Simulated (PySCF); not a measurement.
## One change at a time: excitation energies

Method: TDDFT B3LYP/def2-SVPD, vertical, gas phase, core orbitals frozen in the response in PySCF 2.14.0, density-fitted response routines. Geometries: PBE0-D3(BJ)/def2-SVP; one conformer of each isolated species. Triplets are in the Tamm–Dancoff approximation.

Parent: SiHMe2Cl, `C[SiH](C)Cl`, with lowest singlet excitation energy 7.59 eV, HOMO–LUMO gap 8.54 eV, HOMO energy -8.33 eV, S1–T1 gap 0.36 eV. Its spectrum: 163 nm (f 0.000); 163 nm (f 0.019); 160 nm (f 0.082); 159 nm (f 0.026); 151 nm (f 0.040).

Shifts from the parent:

```json
{"change": "one ligand: Cl to pyrrolidide", "SMILES": "[H][Si](C)(C)N1CCCC1", "Δ S1 (eV)": "-2.38", "Δ gap (eV)": "-2.48", "Δ HOMO (eV)": "+2.62", "Δ S1−T1 (eV)": "-0.27"}
{"change": "one ligand: Cl to OiPr", "SMILES": "[H][Si](C)(C)OC(C)C", "Δ S1 (eV)": "-0.61", "Δ gap (eV)": "-0.74", "Δ HOMO (eV)": "+0.89", "Δ S1−T1 (eV)": "-0.25"}
{"change": "one ligand: Cl to SiMe3", "SMILES": "[H][Si](C)(C)[Si](C)(C)C", "Δ S1 (eV)": "-1.37", "Δ gap (eV)": "-1.54", "Δ HOMO (eV)": "+1.47", "Δ S1−T1 (eV)": "0.00"}
{"change": "one ligand: Cl to N(SiMe3)2", "SMILES": "[H][Si](C)(C)N([Si](C)(C)C)[Si](C)(C)C", "Δ S1 (eV)": "-1.61", "Δ gap (eV)": "-1.85", "Δ HOMO (eV)": "+1.76", "Δ S1−T1 (eV)": "-0.30"}
{"change": "one ligand: Cl to nBu", "SMILES": "[H][Si](C)(C)CCCC", "Δ S1 (eV)": "-0.28", "Δ gap (eV)": "-0.40", "Δ HOMO (eV)": "+0.55", "Δ S1−T1 (eV)": "-0.25"}
{"change": "one ligand: Cl to NEt2", "SMILES": "[H][Si](C)(C)N(CC)CC", "Δ S1 (eV)": "-2.23", "Δ gap (eV)": "-2.39", "Δ HOMO (eV)": "+2.50", "Δ S1−T1 (eV)": "-0.30"}
{"change": "one ligand: Cl to NMeEt", "SMILES": "[H][Si](C)(C)N(C)CC", "Δ S1 (eV)": "-2.28", "Δ gap (eV)": "-2.40", "Δ HOMO (eV)": "+2.49", "Δ S1−T1 (eV)": "-0.29"}
{"change": "one ligand: Cl to NiPr2", "SMILES": "[H][Si](C)(C)N(C(C)C)C(C)C", "Δ S1 (eV)": "-2.40", "Δ gap (eV)": "-2.57", "Δ HOMO (eV)": "+2.62", "Δ S1−T1 (eV)": "-0.33"}
```

(1) Predict the same shifts for this change: one ligand: Cl to NHtBu (`[H][Si](C)(C)NC(C)(C)C`).

Results:

(1) Δ lowest singlet excitation energy -1.96 eV, Δ HOMO–LUMO gap -2.04 eV, Δ HOMO energy +2.06 eV, Δ S1–T1 gap -0.22 eV. Spectrum: 5.63 eV (f 0.018); 6.19 eV (f 0.015); 6.40 eV (f 0.023); 6.62 eV (f 0.012); 6.93 eV (f 0.020). S1 falls most with one ligand: Cl to NiPr2 (-2.40 eV); all changes lower it. S1 is simply the lowest singlet of each species and needn't be the same kind of state throughout. Over these 9 changes the shifts of S1 and of the HOMO–LUMO gap correlate with r = 1.00.

Without π bonds the low states are Rydberg-like; a valence basis with one diffuse set may place them up to an eV too high.

Time and hardware: 10 timed runs behind this (TDDFT B3LYP/def2-SVPD; inputs of 11 to 37 atoms) needed 33 s to 2.5 min of wall time each (median 70 s), on 1 to 2 threads of various AMD EPYC, Arm Neoverse and Intel Xeon processors. The hosts were shared with other jobs, which can slow a run.
